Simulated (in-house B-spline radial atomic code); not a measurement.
Ionisation energies with and without relativity, with size and susceptibility from the Dirac run. Dirac energy differences include first-order Breit, QED and recoil terms. NIST's values go from ground level to ground level; the uncertainty of those that are theory runs from under 0.1 % in few-electron ions to several per cent in heavy many-electron ones. Computed with a radial B-spline atomic code at the basis-set limit: non-relativistic Hartree-Fock and Dirac-Hartree-Fock, averages of the configuration (point nuclei without relativity, finite nuclei with it).

For ions that NIST doesn't list, the configuration is carried over from the isoelectronic series.

```csv
ion,configuration,configuration after,ionisation non-relativistic (eV),ionisation Dirac Breit and QED (eV),tabulated value (eV),radius at density 0.001 (bohr),diamagnetic susceptibility (10⁻⁶ cm³/mol)
B3+,1s2,1s1,258.13,258.15,259.3744,1.214,-0.22459
K3+,[Ne] 3s2 3p4,[Ne] 3s2 3p3,61.73,61.73,60.917,2.893,-9.8577
Ni3+,[Ar] 3d7,[Ar] 3d6,55.48,55.12,54.92,2.618,-10.125
Zn3+,[Ar] 3d9,[Ar] 3d8,59.47,59.03,59.573,2.546,-9.8507
Sr3+,[Ar] 3d10 4s2 4p5,[Ar] 3d10 4s2 4p4,56.07,56.22,56.28,3.157,-17.683
Sn3+,[Kr] 4d10 5s1,[Kr] 4d10,37.84,39.25,40.74,3.36,-22.274
Sm3+,[Xe] 4f5,[Xe] 4f4,42.89,38.48,41.64,3.31,-28.692
Er3+,[Xe] 4f11,[Xe] 4f10,46.86,41.27,42.42,3.118,-26.137
Fr3+,[Xe] 4f14 5d10 6s2 6p4,[Xe] 4f14 5d10 6s2 6p3,40.35,41.45,39.1,3.783,-39.873
Fm3+,[Rn] 5f11,[Rn] 5f10,49.58,39.64,39.3,3.299,-37.882
Mt3+,[Rn] 5f14 6d5 7s1,[Rn] 5f14 6d5,29.59,37.42,-,3.75,-44.097
Mc3+,[Rn] 5f14 6d10 7s2,[Rn] 5f14 6d10 7s1,34.12,46.52,-,3.513,-45.063
```

Run times: 48 timed runs behind this needed 0.01 to 2.4 s of wall time each (median 0.18 s), on one thread (processor not recorded).
